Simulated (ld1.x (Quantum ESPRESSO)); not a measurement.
## La (Z = 57): ultrasoft pseudisation with PBE, scalar-relativistic reference atom.

ld1.x (Quantum ESPRESSO) 7.5 was run on this input:

```
&input
   title='La', zed=57., rel=1, dft='PBE', iswitch=3,
   config='[Xe] 4f0 5d1 6s0.5 6p0',
   nld=4, rlderiv=4.00, eminld=-4.0, emaxld=5.0, deld=0.02
 /
 &inputp
   pseudotype=3, tm=.true., lloc=-1, rcloc=2.40,
   nlcc=.true.,
   file_pseudopw='La.UPF', file_wfcaegen='ae.wfc', file_wfcncgen='nc.wfc', file_beta='beta', file_chi='chi', file_wfcusgen='us.wfc'
 /
8
6S  1  0   0.50   0.00  2.70  3.70  0.0
6S  1  0   0.00   1.40  2.70  3.70  0.0
5P  2  1   6.00   0.00  3.30  3.50  0.0
6P  3  1   0.00   0.00  3.30  3.50  0.0
5D  3  2   1.00   0.00  1.75  2.45  0.0
5D  3  2   0.00  -0.10  1.75  2.45  0.0
4F  4  3   0.00   0.00  1.05  1.25  0.0
4F  4  3   0.00   0.40  1.05  1.25  0.0
 &test
   configts(1)='4f0 5p6 5d1 6s0.5 6p0'
 /
```

Command:

```bash
ld1.x < La.in > La.out
```

The program printed (shortened: banner, matrices, multipoles, cross overlaps and the repeated all-electron block are left out):

```
[... start of the log left out ...]
       Zero norm: self consistency problem; state:  3 (l=  2, j=0.0)
       Zero norm: self consistency problem; state:  4 (l=  0, j=0.0)
       Zero norm: self consistency problem; state:  2 (l=  1, j=0.0)
       Zero norm: self consistency problem; state:  3 (l=  2, j=0.0)
       Zero norm: self consistency problem; state:  4 (l=  0, j=0.0)
       Zero norm: self consistency problem; state:  2 (l=  1, j=0.0)
       Zero norm: self consistency problem; state:  3 (l=  2, j=0.0)
       Zero norm: self consistency problem; state:  4 (l=  0, j=0.0)
       Zero norm: self consistency problem; state:  2 (l=  1, j=0.0)
       Zero norm: self consistency problem; state:  3 (l=  2, j=0.0)
       Zero norm: self consistency problem; state:  4 (l=  0, j=0.0)
       Zero norm: self consistency problem; state:  2 (l=  1, j=0.0)
       Zero norm: self consistency problem; state:  3 (l=  2, j=0.0)
       Zero norm: self consistency problem; state:  4 (l=  0, j=0.0)
       Zero norm: self consistency problem; state:  2 (l=  1, j=0.0)
       Zero norm: self consistency problem; state:  3 (l=  2, j=0.0)
       Zero norm: self consistency problem; state:  4 (l=  0, j=0.0)
       Zero norm: self consistency problem; state:  2 (l=  1, j=0.0)
       Zero norm: self consistency problem; state:  3 (l=  2, j=0.0)
       Zero norm: self consistency problem; state:  4 (l=  0, j=0.0)
       Zero norm: self consistency problem; state:  2 (l=  1, j=0.0)
       Zero norm: self consistency problem; state:  3 (l=  2, j=0.0)
       Zero norm: self consistency problem; state:  4 (l=  0, j=0.0)
       Zero norm: self consistency problem; state:  2 (l=  1, j=0.0)
       Zero norm: self consistency problem; state:  3 (l=  2, j=0.0)
       Zero norm: self consistency problem; state:  4 (l=  0, j=0.0)
       Zero norm: self consistency problem; state:  2 (l=  1, j=0.0)
       Zero norm: self consistency problem; state:  3 (l=  2, j=0.0)
       Zero norm: self consistency problem; state:  4 (l=  0, j=0.0)

 %%%%%%%%%%%%%%%%%%%%%%%%%%%%%%%%%%%%%%%%%%%%%%%%%%%%%%%%%%%%%%%%%%%%%%%%%%%%%%
     Error in routine run_pseudo (1):
     Errors in PS-KS equation
 %%%%%%%%%%%%%%%%%%%%%%%%%%%%%%%%%%%%%%%%%%%%%%%%%%%%%%%%%%%%%%%%%%%%%%%%%%%%%%

     stopping ...
```

The run stopped because the pseudo-atom solver did not find the valence states with the expected number of nodes, which is the usual sign of a ghost state.

The run took about 0.99 s on one core of a shared server CPU.
